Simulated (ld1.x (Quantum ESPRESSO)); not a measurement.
What one change does to a pseudopotential (Am, TM)

* Element: americium (Am)
* Generator: ld1.x (Quantum ESPRESSO) 7.5
* Type: norm-conserving Troullier–Martins (Kleinman–Bylander form)
* Functional: PBEsol
* Relativity: scalar-relativistic
* Frozen core: [Rn]
* Valence charge: 9
* Reference configuration: 5f7 6d0 7s1.5 7p0.5
* Partial waves: 7p (bound): rc 3.55 bohr; 6d (bound, empty): rc 4.20 bohr; 5f (bound): rc 1.10 bohr; 7s (bound): rc 2.95 bohr
* Local potential: the s channel
* Core correction: Bessel-smoothed model core inside 0.55 bohr

Change: wave 7s (bound): rc 2.95 bohr becomes 7s (bound): rc 2.62 bohr.

Cutoffs: the cutoffs (Ry, on a coarse ladder) from which the occupation-weighted sum of valence levels, in a spherical-Bessel basis at the reference potential, stays within 10 and 1 mRy of its value at 400 Ry; they do not see the model core or the augmentation charge, which bear on the density cutoff. Errors are all-electron minus pseudo energies relative to the spin-unpolarised reference configuration.

Predict the effect on cutoff, ghosts and configuration errors.

The potential gets neither clearly harder nor softer (160 Ry and 200 Ry → 160 Ry and 200 Ry); the f channel sets the loose cutoff, while the largest relative change is in s, which becomes harder; of the 7 tests that both files solve, the error grows in 0 and shrinks in 1 by more than 15 % and 0.3 meV (median size 26.5 → 23.9 meV); neither file shows a bound ghost at the reference potential, the only one tested.

```tsv
quantity	base	changed
cutoff, loose	160 Ry	160 Ry
cutoff, tight	200 Ry	200 Ry
loose cutoff by channel (10 mRy a level)	p 6 Ry, f 140 Ry, s 6 Ry	p 6 Ry, f 140 Ry, s 8 Ry
bound ghosts	none	none
error for 5f7 6d0 7s2 7p0, meV [ΔE -1.52 eV]	-0.4	0.0
error for 5f7 6d0 7s1 7p0, meV [ΔE 4.89 eV]	-8.0	-6.9
error for 5f7 6d0 7s0 7p0, meV [ΔE 16.69 eV]	-76	-70
error for 5f6 6d1 7s2 7p0, meV [ΔE 1.12 eV]	-611	-528
error for 5f7 6d0 7s1 7p1, meV [ΔE 1.58 eV]	-3.8	-3.4
error for 5f7 6d0 7s0 7p1, meV [ΔE 8.92 eV]	-27	-24
error for 5f7 6d0 7s0 7p2, meV [ΔE 4.89 eV]	-26	-24
s: phases at 4.55 bohr within 0.05 rad from the reference energy up to (Ry; the scan ends near 5)	0.7	0.5
p: phases at 4.55 bohr within 0.05 rad from the reference energy up to (Ry; the scan ends near 5)	0.9	0.9
d: phases at 4.55 bohr within 0.05 rad from the reference energy up to (Ry; the scan ends near 5)	0.6	0.7
f: phases at 4.55 bohr within 0.05 rad from the reference energy up to (Ry; the scan ends near 5)	n/a	n/a
```

Base: These tests converged, but a pseudo level misses the all-electron one widely, so the file describes the atom poorly there or has found another state: 5f6 6d1 7s2 7p0: 5f by 1.5 eV (a node warning on the way). Changed file: These tests converged, but a pseudo level misses the all-electron one widely, so the file describes the atom poorly there or has found another state: 5f6 6d1 7s2 7p0: 5f by 1.2 eV (a node warning on the way).

The phases are scanned on a grid, which can step over a narrow ghost, so a range of agreement may be shorter than given.

Cost: two timed runs behind this needed 2 s of wall time each, on one thread (processor not recorded).
